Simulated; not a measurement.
All-electron atom: the dubnium ion Db2+ in [Rn] 5f14 6d2 7s1.

Calculated with a radial shooting solver on a logarithmic mesh with Libxc functionals: non-relativistic Kohn-Sham, exchange-only LDA, spin-unpolarised, spherical densities, point nucleus; relativity is left out, which matters for an element this heavy.

Energy parts (eV):
total: -955302.76
kinetic: 955302.76
electron-nucleus: -2265764.83
Hartree: 369248.06
exchange: -14088.74

Orbitals (lengths in bohr, moments of r in powers of bohr; <r^-3> diverges for s and p1/2; r(max) is where P^2 peaks):
| orbital | occ. | eigenvalue (eV) | <r^2> | r(max) | <r^-3> | <r^4> |
|---|---|---|---|---|---|---|
| 1s | 2 | -132132.3 | 0.0002767 | 0.009563 | - | 1.925e-07 |
| 2s | 2 | -23552.49 | 0.004206 | 0.05155 | - | 0.00002947 |
| 2p | 6 | -22894.02 | 0.003076 | 0.03982 | 42500 | 0.00001812 |
| 3s | 2 | -6207.317 | 0.02484 | 0.1382 | - | 0.0009095 |
| 3p | 6 | -5874.360 | 0.02250 | 0.1291 | 9897 | 0.0007778 |
| 3d | 10 | -5250.030 | 0.01681 | 0.09999 | 1828 | 0.0004824 |
| 4s | 2 | -1686.168 | 0.1067 | 0.2964 | - | 0.01599 |
| 4p | 6 | -1525.077 | 0.1056 | 0.2920 | 2725 | 0.01598 |
| 4d | 10 | -1222.155 | 0.1014 | 0.2779 | 470.8 | 0.01548 |
| 4f | 14 | -796.4008 | 0.08851 | 0.2296 | 130.2 | 0.01321 |
| 5s | 2 | -391.4610 | 0.4205 | 0.5883 | - | 0.2460 |
| 5p | 6 | -323.6803 | 0.4481 | 0.5999 | 728.0 | 0.2840 |
| 5d | 10 | -201.8626 | 0.5237 | 0.6266 | 109.3 | 0.4069 |
| 6s | 2 | -68.2612 | 2.066 | 1.241 | - | 6.124 |
| 5f | 14 | -52.5577 | 0.8467 | 0.6982 | 19.68 | 1.298 |
| 6p | 6 | -48.4608 | 2.554 | 1.342 | 115.2 | 9.664 |
| 6d | 2 | -19.8189 | 5.005 | 1.712 | 9.401 | 41.49 |
| 7s | 1 | -15.9229 | 12.30 | 3.009 | - | 215.9 |

The highest occupied level is 7s at -15.923 eV. Summed over all electrons, <r^2> = 65.87 bohr^2, which gives a Langevin (diamagnetic) susceptibility term of -52.2 x 10^-6 cm^3/mol.

The run behind this needed 1.4 s of wall time on one thread (processor not recorded).
